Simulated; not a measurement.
Reactions of CH3F2OTa (`[CH3][Ta](=[O])([F])[F]`).

Calculated with an electronic-structure code (gas phase, PBE0-D4/def2-TZVP geometries, no zero-point term in ΔE). CCSD(T)/CBS is the MP2 limit (def2-TZVPP, def2-QZVPP) plus CCSD(T) − MP2 in def2-TZVPP, frozen cores. This one scheme is used for every species. Double bonds are as drawn, so ΔE can hold a change between cis and trans. DFT in def2-TZVPP. B3LYP here is the variant with VWN-RPA as its local correlation; programs differ in this. Elements past krypton have def2 core potentials. For Ge, Ta outer-core shells are correlated without core-valence functions, which leaves a few kJ/mol of doubt a bond. Scalar relativity is left out up to krypton. Each species was taken in one conformer, which may not be the lowest.

```tsv
reaction	CCSD(T)/CBS(def2) (kJ/mol)
`[CH3][Ta](=[O])([F])[F]` + `C[CH2][Al]([OH])[F]` → `[O]=[Ta]([F])([F])[F]` + `C[CH2][Al]([CH3])[OH]`	30
`[CH3][Ta](=[O])([F])[F]` + H₂O → `[O]=[Ta]([OH])([F])[F]` + CH₄	-148
`[CH3][Ta](=[O])([F])[F]` + `OC1BC1` → `[O]=[Ta]([OH])([F])[F]` + `CC1BC1`	?
`[CH3][Ta](=[O])([F])[F]` + H–F → `[O]=[Ta]([F])([F])[F]` + CH₄	?
`[CH3][Ta](=[O])([F])[F]` + `[CH3][GeH]([NH2])[Cl]` → `[CH3][Ta]([NH2])(=[O])[F]` + `[CH3][GeH]([F])[Cl]`	?
`[CH3][Ta](=[O])([F])[F]` + CH₃OH → `C[O][Ta](=[O])([F])[F]` + CH₄	-164
`[CH3][Ta](=[O])([F])[F]` + NH₃ → `[CH3][Ta]([NH2])(=[O])[F]` + H–F	69
`[CH3][Ta](=[O])([F])[F]` + `B/C=C(/O)OC` → `C[O][Ta](=[O])([F])[F]` + `B/C=C(\C)O`	-177
`[CH3][Ta](=[O])([F])[F]` + CH₄ → `[CH3][Ta]([CH3])(=[O])[F]` + H–F	188
```

Fill in the missing values. (An estimate is asked.)

The calculation gave: `[CH3][Ta](=[O])([F])[F]` + `OC1BC1` → `[O]=[Ta]([OH])([F])[F]` + `CC1BC1`: -202.2 kJ/mol; `[CH3][Ta](=[O])([F])[F]` + H–F → `[O]=[Ta]([F])([F])[F]` + CH₄: -168.0 kJ/mol; `[CH3][Ta](=[O])([F])[F]` + `[CH3][GeH]([NH2])[Cl]` → `[CH3][Ta]([NH2])(=[O])[F]` + `[CH3][GeH]([F])[Cl]`: +22.5 kJ/mol.

Largest T1 diagnostic: 0.020, for `[O]=[Ta]([F])([F])[F]`.

Wall times of runs on species here (2 to 14 atoms): PBE0-D4/def2-TZVPP single point (19 runs), 0.15 to 5 s each on 2 to 4 threads; PBE0-D4/def2-TZVP vibrational analysis (17 runs), 0.8 s to 4 min each on 2 to 4 threads, plus one NVIDIA H100 GPU for one of the runs. They ran on various AMD EPYC, Arm Neoverse and Intel Xeon processors (where recorded). Some hosts and some GPUs were shared, so the times are rough. The program was a development build.
